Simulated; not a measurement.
Dynamic dipole polarisability and lines of the curium ion Cm17+, [Xe] 4f14 5d10 6s1. Calculated with a radial shooting solver on a logarithmic mesh with Libxc functionals: scalar-relativistic Kohn-Sham, exchange-only LDA, spin-polarised, spherical densities, finite nucleus; open shells are filled with parallel spins first (spin-orbit coupling, left out, can overturn this in heavy ions); Fermi nuclear charge, rms radius of each element as measured or else 0.836 A^(1/3) + 0.57 fm. Time-dependent linear response with the Hartree and adiabatic exchange-only LDA kernel, continuum included through the Sternheimer equations, no spin-orbit coupling, so fine structure and intercombination lines are absent. Lines are the poles of the dipole polarisability below minus the highest occupied eigenvalue, found on a grid refined at the orbital gaps; the lowest seven at most are given, and weak or close lines can be missed. The first line takes the name of the lowest orbital gap if no other gap lies below it; otherwise a line is named after a gap within 0.6 % of it, if that gap stands alone.

photon energy (eV)  alpha (bohr^3)
0                           0.7409
5.367                       0.7452
37.568                       1.239
69.769                      0.2449
101.97                      0.6260

Lines (eV, oscillator strength): 48.260 (25.69 nm, 6s-6p), f = 0.971; 132.35 (9.368 nm, unassigned), f = 0.0169; 154.04 (8.049 nm, unassigned), f = 4.91; 159.95 (7.752 nm, unassigned), f = 8.00; 234.91 (5.278 nm, 5p-6s down), f = 0.636. Higher lines, where found, are left out when the end of the mesh affects them. Those listed give 95 % of the static polarisability (sum of f/w^2). Orbital energy gaps for comparison: 6s-6p 47.080 eV; 5d-5f 130.15 eV; 5d-5f down 130.69 eV; 5d-6p 147.20 eV; 5d-6p down 149.09 eV.

Timing: the run behind this took 22 s on one thread (processor not recorded).
